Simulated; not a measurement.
Two structures of CH$_{5}$Cl$_{2}$Ga, closed shell, reached by relaxing down either side of one saddle point (PBE0-D4/def2-TZVP). Energies are electronic, without zero-point energy. Basis: def2-TZVPP and def2-QZVPP; cores frozen in the correlated methods. Filled d shells of the heavier atoms are correlated. The def2 sets are not built for correlating such inner shells, so the correlated values are less sure here. Extrapolation: Hartree–Fock as exp(−7.88 √X), correlation as X^−2.97. First:

Ga1  (-0.770, 0.275, 0.421)
Cl2  (-1.904, -1.256, 1.397)
C3  (-0.029, 0.066, -1.363)
Cl4  (-0.641, 2.101, 1.530)
H5  (1.382, -0.985, 1.558)
H6  (1.654, -0.287, 1.577)
H7  (0.848, 0.702, -1.482)
H8  (-0.779, 0.362, -2.100)
H9  (0.239, -0.976, -1.538)
(Å)

Second:

Ga1  (0.669, 0.326, 0.417)
Cl2  (-0.724, -1.797, 1.540)
C3  (0.058, 0.157, -1.429)
Cl4  (-0.663, 1.564, 1.680)
H5  (-1.197, -0.697, 2.047)
H6  (2.033, 0.038, 1.110)
H7  (0.362, 1.041, -1.995)
H8  (-1.029, 0.089, -1.461)
H9  (0.491, -0.722, -1.909)
(Å)

Question: Which bonds change from the first to the second?

Answer: CH₃Cl₂Ga ([CH3][Ga]([Cl])[Cl]) + H₂ → CH₄ClGa ([CH3][GaH][Cl]) + HCl; bonds formed: Ga1–H6, Cl2–H5; bonds broken: Ga1–Cl2, H5–H6.

Question: Give the saddle point's structure and its height above each. (To be estimated.)

Answer: Computed: 1.472 eV above the first and 0.589 eV above the second (CCSD(T) at an estimated basis limit (MP2 extrapolated from triple and quadruple zeta, plus CCSD(T) − MP2 in triple zeta)).
```
9
angstrom
Ga 0.0508 0.4127 0.4960
Cl -1.1516 -1.4926 1.5990
C 0.0627 0.1173 -1.4256
Cl -0.5891 2.1961 1.4943
H 0.2753 -1.0483 1.7263
H 1.1718 -0.3824 1.4811
H 0.7674 0.7996 -1.9028
H -0.9350 0.3087 -1.8224
H 0.3478 -0.9111 -1.6458
```

T1 diagnostic: at most 0.012.

Labels in which every atom is bracketed show which atoms are joined, not bond orders.

For scale, one of the runs: CCSD(T)/def2-TZVPP, 233 basis functions, launched by `dft run in.yaml --threads 8 --pin off --events-out ev --progress --plain --max-ram 19148MiB`. The run took 81 s on 8 CPU threads of an Arm Neoverse V1 (shared host), with 3.9 GiB of host memory at its peak.
